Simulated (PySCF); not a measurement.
**Adding and removing an electron: AtC**

PBE0; At aug-cc-pVDZ-PP with ECP60, C aug-cc-pVDZ; scalar-relativistic core potentials (PySCF 2.14). Neutral (UKS): doublet (π ↑), Re = 2.144 Å, ωe = 597 cm⁻¹, De = 2.71 eV, HOMO -6.37 eV, LUMO -3.70 eV.

AtC⁻ (UKS): triplet (π ↑↑), Re = 2.372 Å, ωe = 371 cm⁻¹. The energies at the minima are -300.37310 hartree for AtC and -300.44570 for AtC⁻.

(1) Work out the adiabatic electron affinity, without and with harmonic zero-point energies (1 hartree = 27.2114 eV, 1 eV = 8065.5 cm⁻¹), and the change of the bond length.

Spin–orbit coupling is left out, which matters for elements this heavy, above all for dissociation energies. States were picked by a PBE0 search and need not be the measured ground states.

## Answers

(1) At PBE0: 0.07260 hartree = 1.976 eV between the minima; the zero-point term (597.0 − 371.0)/2 cm⁻¹ = +0.014 eV makes it 1.990 eV. Re changes by +22.8 pm against the neutral. The electron enters a π orbital, and the longer bond of the ion fits an antibonding orbital, or a change in how ionic the bond is.
